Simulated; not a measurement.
Program: an electronic-structure code. Geometries: PBE0-D4/def2-TZVP. ΔE: electronic, gas phase. CBS: MP2 limit from def2 TZ/QZ plus the TZ coupled-cluster correction, frozen cores. DFT in def2-TZVPP. Each species was taken in one conformer, which may not be the lowest.

Consider the redistribution: `C[Si](N)(N)F` + `CC[SiH](C)F` → `C[Si](C)(N)N` + `C[SiH](F)CF`.

`C[Si](N)(N)F`:

Z-matrix (Å, degrees):
```
C
Si 1 1.856
H 1 1.094 2 111.4
H 1 1.093 2 110.3 3 -119.4
H 1 1.092 2 111.1 3 120.7
N 2 1.703 1 118.7 3 -180.0
N 2 1.699 1 108.2 3 -58.1
F 2 1.609 1 105.3 3 65.3
H 6 1.005 2 121.7 1 71.2
H 6 1.006 2 121.3 1 -83.0
H 7 1.006 2 121.6 1 32.6
H 7 1.007 2 120.9 1 -175.8
```

`CC[SiH](C)F`:

```xyz
14

C     0.145   -1.441   -1.100
C     1.076   -0.510   -0.326
Si    0.295    1.099    0.198
C    -1.209    0.869    1.263
F    -0.157    1.889   -1.131
H     0.657   -2.357   -1.404
H    -0.720   -1.735   -0.500
H    -0.234   -0.960   -2.005
H     1.961   -0.270   -0.926
H     1.455   -1.006    0.576
H     1.297    1.960    0.885
H    -1.973    0.281    0.748
H    -0.947    0.348    2.189
H    -1.646    1.833    1.531
```

`C[Si](C)(N)N`:

Cartesian coordinates in Å:
```
C 1.748 -0.084 -0.199
Si -0.093 -0.113 0.144
C -0.946 1.058 -1.041
N -0.249 0.254 1.817
N -0.880 -1.628 -0.068
H 1.949 -0.331 -1.245
H 2.178 0.904 -0.006
H 2.276 -0.809 0.426
H -0.522 2.062 -0.965
H -0.834 0.733 -2.080
H -2.015 1.127 -0.825
H -1.155 0.270 2.255
H 0.391 0.887 2.268
H -0.617 -2.424 0.488
H -1.230 -1.906 -0.969
```

`C[SiH](F)CF`:

Cartesian coordinates in Å:
```
C -1.037 -0.003 1.188
Si 0.071 -0.730 -0.103
F -0.793 -1.577 -1.158
C 0.940 0.618 -1.101
F 1.677 1.413 -0.223
H -1.816 0.615 0.736
H -1.518 -0.784 1.781
H -0.452 0.627 1.863
H 1.079 -1.645 0.489
H 1.626 0.205 -1.848
H 0.224 1.261 -1.625
```

CCSD(T)/CBS gives +233.6 kJ/mol.

Another level gave +224.2 kJ/mol. Which?
A. ωB97X-V/def2-TZVPP
B. MP2/def2-TZVPP
C. PBE-D4/def2-TZVPP
D. B2PLYP/def2-TZVPP

A. ωB97X-V 224.2, B2PLYP 229.9, PBE-D4 214.8, MP2/def2-TZVPP 239.9 kJ/mol.

Largest T1 diagnostic among the species: 0.011.

From PBE to PBE0 (25 % exact exchange), in def2-TZVPP and without D4, ΔE moves by +8.8 kJ/mol.

CCSD(T)/CBS has its own doubt, a few kJ/mol and more with outer-core shells, so smaller differences from it don't rank the levels.

Wall times of runs on species here (11 to 15 atoms): PBE-D4/def2-TZVPP single point (4 runs), 1.1 to 2 s each; PBE0-D4/def2-TZVPP single point (4 runs), 1.3 to 2.3 s each; wB97X-V/def2-TZVPP single point (4 runs), 3 to 6 s each; PBE0-D4/def2-TZVP relaxation (4 runs), 8 to 29 s each; PBE0-D4/def2-TZVP vibrational analysis (3 runs), 81 s to 2.2 min each; CCSD(T)/def2-TZVPP single point (4 runs), 75 s to 3 min each. They ran on 4 threads of various AMD EPYC, Arm Neoverse and Intel Xeon processors. The hosts were shared, and the program was a development build.
